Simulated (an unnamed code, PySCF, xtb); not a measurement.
Reaction 2 R1 → P1, each structure at its B3LYP-D3(BJ)/def2-TZVP stationary point, reached from a drawn start (curvature not checked).
R1: H2 (SMILES [H][H]), charge 0, multiplicity 1.
P1, H4 (SMILES [H][H].[H][H]) (charge 0, multiplicity 1):
| atom | x (Å) | y (Å) | z (Å) |
|---|---|---|---|
| H | -0.3719 | -1.9054 | 0.0000 |
| H | 0.3719 | -1.9054 | 0.0000 |
| H | -0.3719 | 1.9054 | 0.0000 |
| H | 0.3719 | 1.9054 | 0.0000 |

P less R. No zero-point or thermal terms. One arrangement of each flexible species, with no search for the lowest. No counterpoise correction.

Run with the unnamed code (Gaussian orbitals); PySCF for the D3/D4 terms; xtb for the GFN methods. No computed number here is a measurement.

### Question
What reaction energy does CCSD(T)/aug-cc-pVQZ give?

### Answer
0.0 kcal/mol

### Question
Estimate the reaction energy that GFN1-xTB returns for this input.

### Answer
0.0 kcal/mol

### Question
What is the computed reaction energy (BHLYP-D4/def2-TZVPPD)?

### Answer
0.0 kcal/mol

The unnamed code is an electronic-structure program.
